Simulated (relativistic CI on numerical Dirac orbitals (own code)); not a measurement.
## Ac62+: q coefficients and field-shift factors

Method of calculation: Dirac-Coulomb-Breit CI, KLI orbitals optimised for each configuration, derivatives by finite differences, unscaled Slater integrals, QED left out (own radial code, finite nucleus).

Configuration list (outside the closed core [Ne]): 3s²3p⁶3d⁹, 3s²3p⁵3d¹⁰, 3s3p⁶3d¹⁰, 3s²3p⁶3d⁸4s, 3s²3p⁶3d⁸4p, 3s²3p⁴3d¹⁰4s, 3s²3p⁶3d⁸4d, 3s²3p⁵3d⁹4s. Levels of other configurations are missing.

With x = (α/α₀)² − 1 an excitation energy changes as ω = ω₀ + qx; K = 2q/ω₀ is the relative enhancement. Terms are leading LS components, so labels can repeat. The field-shift factor is F = δν/δ⟨r²⟩ for the transition from the lowest level.

Lowest level 3s²3p⁶3d⁹ ²D5/2.

| Level | ω₀ (cm⁻¹) | q (cm⁻¹) | K | F (GHz/fm²) |
| --- | --- | --- | --- | --- |
| 3s²3p⁶3d⁹ ²D3/2 | 1304365 | 1.338e+06 | 2.05 | 80.1 |
| 3s²3p⁵3d¹⁰ ²P°3/2 | 5309711 | 1.616e+06 | 0.609 | 176 |
| 3s²3p⁵3d¹⁰ ²P°1/2 | 11633786 | 1.028e+07 | 1.77 | -3040 |
| 3s3p⁶3d¹⁰ ²S1/2 | 14324961 | 1.103e+07 | 1.54 | -31700 |
| 3s²3p⁶3d⁸4s ⁴F9/2 | 20525036 | -4.355e+06 | -0.424 | 11900 |
| 3s²3p⁶3d⁸4s ²F7/2 | 20557689 | -4.347e+06 | -0.423 | 11800 |
| 3s²3p⁶3d⁸4s ²D5/2 | 20628126 | -4.345e+06 | -0.421 | 11900 |
| 3s²3p⁶3d⁸4s ²D3/2 | 20644966 | -4.339e+06 | -0.42 | 11900 |
| 3s²3p⁶3d⁸4s ²S1/2 | 20847679 | -4.317e+06 | -0.414 | 11900 |
| 3s²3p⁶3d⁸4p ⁴D°7/2 | 21626637 | -4.06e+06 | -0.375 | 1720 |
| 3s²3p⁶3d⁸4p ²G°9/2 | 21643427 | -4.064e+06 | -0.376 | 1700 |
| 3s²3p⁶3d⁸4p ²P°3/2 | 21729941 | -4.053e+06 | -0.373 | 1720 |
| 3s²3p⁶3d⁸4p ²F°5/2 | 21738962 | -4.054e+06 | -0.373 | 1710 |
| 3s²3p⁶3d⁸4s ⁴F7/2 | 21822938 | -3.003e+06 | -0.275 | 11900 |
| 3s²3p⁶3d⁸4s ⁴F5/2 | 21832601 | -2.999e+06 | -0.275 | 11900 |
| 3s²3p⁶3d⁸4s ⁴P5/2 | 21923886 | -2.997e+06 | -0.273 | 11900 |
| 3s²3p⁶3d⁸4s ⁴P3/2 | 21933031 | -2.993e+06 | -0.273 | 11900 |
| 3s²3p⁶3d⁸4p ²P°1/2 | 21957938 | -4.028e+06 | -0.367 | 1710 |
| 3s²3p⁶3d⁸4s ²G9/2 | 21970488 | -3.017e+06 | -0.275 | 11900 |
| 3s²3p⁶3d⁸4s ²G7/2 | 21979468 | -3.011e+06 | -0.274 | 11900 |
| 3s²3p⁶3d⁸4s ⁴P3/2 | 21980757 | -2.983e+06 | -0.271 | 11900 |
| 3s²3p⁶3d⁸4s ²P1/2 | 22002090 | -2.978e+06 | -0.271 | 11900 |
| 3s²3p⁶3d⁸4p ⁴G°7/2 | 22925828 | -2.715e+06 | -0.237 | 1780 |

At this charge energies of transitions that change n are usually good to better than 1 %, and those within a shell (Δn = 0) to a few per cent.
